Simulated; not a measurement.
Values are calculated unless marked as measured or tabulated.
Al, configuration [He] 2s2 2p5.5 3s2 3p1 3d0.5 (fractional occupations, a model configuration).

Level of theory: Dirac Kohn-Sham, Wu-Cohen GGA, spin-unpolarised, spherical densities, finite nucleus; open shells fill j = l - 1/2 first; Fermi nuclear charge, rms radius 3.061 fm (a radial shooting solver on a logarithmic mesh with Libxc functionals).

Energy parts (eV):
| part | energy |
|---|---|
| total | -6560.382 |
| kinetic | 6575.385 |
| electron-nucleus | -15590.994 |
| Hartree | 2938.916 |
| exchange-correlation | -483.690 |

Orbitals (lengths in bohr, moments of r in powers of bohr; r(90%) holds 90 % of the orbital's charge):
[
 {"orbital": "1s1/2", "occ.": "2", "eigenvalue (eV)": "-1525.578", "r(90%)": "0.215", "<r^2>": "0.01949", "<1/r>": "12.62", "small-component weight": "2.11e-03"},
 {"orbital": "2s1/2", "occ.": "2", "eigenvalue (eV)": "-119.3707", "r(90%)": "0.974", "<r^2>": "0.4564", "<1/r>": "2.373", "small-component weight": "2.95e-04"},
 {"orbital": "2p1/2", "occ.": "2", "eigenvalue (eV)": "-81.7328", "r(90%)": "0.987", "<r^2>": "0.4349", "<1/r>": "2.262", "small-component weight": "2.75e-04"},
 {"orbital": "2p3/2", "occ.": "3.5", "eigenvalue (eV)": "-81.2704", "r(90%)": "0.991", "<r^2>": "0.4379", "<1/r>": "2.251", "small-component weight": "2.73e-04"},
 {"orbital": "3s1/2", "occ.": "2", "eigenvalue (eV)": "-11.3785", "r(90%)": "3.51", "<r^2>": "6.232", "<1/r>": "0.5832", "small-component weight": "3.62e-05"},
 {"orbital": "3p1/2", "occ.": "1", "eigenvalue (eV)": "-5.4879", "r(90%)": "4.47", "<r^2>": "9.732", "<1/r>": "0.4662", "small-component weight": "2.49e-05"},
 {"orbital": "3d3/2", "occ.": "0.5", "eigenvalue (eV)": "-0.4252", "r(90%)": "20.4", "<r^2>": "212.3", "<1/r>": "0.09305", "small-component weight": "1.20e-06"}
]

The highest occupied level is 3d3/2 at -0.425 eV. The electron density at the nucleus is 1504 e/bohr^3. The density falls to 0.001 e/bohr^3 at r = 4.28 bohr. Summed over all electrons, <r^2> = 131.7 bohr^2, which gives a Langevin (diamagnetic) susceptibility term of -104 x 10^-6 cm^3/mol.

Empty levels of this run are not shown, since the potential may be unsettled where no density lies.

Time and hardware: the run behind this took 0.23 s on one thread (processor not recorded).
